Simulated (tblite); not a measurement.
Compound: C₅H₇F₃O.
Structure used (GFN2-xTB), in Å, numbered top down from 1:
```
atom  x, y, z in Å
C1    -1.8766    0.1664   -0.3318
C2    -0.9044   -0.7299    0.4233
C3     0.1936    0.0718    1.1422
O4     0.9932   -0.7419    1.9553
C5     1.0198    0.8626    0.1456
F6     0.7383    2.1745    0.0584
C7     1.9738    0.3628   -0.6292
F8     2.2996   -0.9295   -0.6217
F9     2.7194    1.0265   -1.4970
H10   -1.3644    0.7316   -1.1067
H11   -2.3548    0.8696    0.3457
H12   -2.6483   -0.4359   -0.8034
H13   -1.4395   -1.3045    1.1813
H14   -0.4324   -1.4350   -0.2661
H15   -0.2648    0.8014    1.8189
H16    1.3399   -1.4816    1.4413
```

Computed values, GFN2-xTB/tblite, gas phase, harmonic and unscaled. Against measured fundamentals such values can be off by several per cent, at times by over 20. One conformer, not necessarily the lowest.

Harmonic wavenumbers (cm⁻¹): 41.8, 79.5, 123.9, 147.0, 192.9, 223.1, 267.7, 291.9, 362.5, 388.5, 435.9, 445.8, 492.7, 555.2, 592.9, 706.4, 842.1, 921.1, 1035.5, 1066.9, 1092.3, 1105.1, 1127.4, 1173.6, 1193.5, 1217.2, 1242.9, 1288.9, 1332.5, 1341.5, 1419.0, 1483.5, 1497.9, 1501.5, 1772.4, 2950.2, 2972.3, 2995.4, 3042.4, 3045.7, 3052.8, 3521.3.

A = 2016, B = 1202, C = 1017 MHz; mass 140.045 u (most abundant isotopes); point group C1, symmetry number 1.

Question: What is the zero-point energy?

Answer: Half the sum of the wavenumbers: 25291 cm⁻¹ = 72.31 kcal/mol.

Question: Entropy at 500 K, 1 bar (ideal gas, RRHO, classical rotation)?

Answer: Translation 43.32, rotation 30.80, vibration 47.37: S = 121.5 cal/(mol K).

Question: And Cp and H(500 K) − H(0)?

Answer: Cp = 51.68 cal/(mol K), of which vibrations give 43.73 (their classical limit is 42 R = 83.5); H(500 K) − H(0) = 15.93 kcal/mol without the zero-point energy, 11.95 from vibrations.

Question: Blend soft modes into free rotors: weight 1/[1 + (100 cm⁻¹/ν̃)⁴] for the oscillator and the rest for a rotor with moment μB/(μ + B), μ = h/(8π²ν), B = 10⁻⁴⁴ kg m². What vibrational entropy results?

Answer: 44.08 cal/(mol K) in place of 47.37, which changes −T·S at 500 K by +1.64 kcal/mol.

Question: How do the functions run with temperature in this model?

Answer: 
```tsv
T (K)	S (cal/(mol K))	Cp (cal/(mol K))	H − H(0) (kcal/mol)	G − H(0) (kcal/mol)	ln q(vib)
50	58.8	12.8	0.49	-2.44	0.51
100	69.5	18.7	1.28	-5.66	1.65
298.15	98.7	37.0	6.90	-22.52	6.79
373.15	107.7	42.9	9.90	-30.27	8.69
750	144.9	63.7	30.47	-78.21	17.56
1000	164.4	71.3	47.42	-116.94	22.78
```

q(vib) and H(0) count from the zero-point level.

Hindered rotation and anharmonicity are outside this model. Other conformers, if any are populated, would add a mixing term that is left out. The structure is chiral; the term R ln 2 for an equal mix with its mirror image is left out.

The GFN2-xTB harmonic vibrations run behind this (16 atoms in its input) took 0.4 s of wall time on one thread of Arm Neoverse V2, with a peak memory of 0.18 GiB. The host was shared with other jobs.
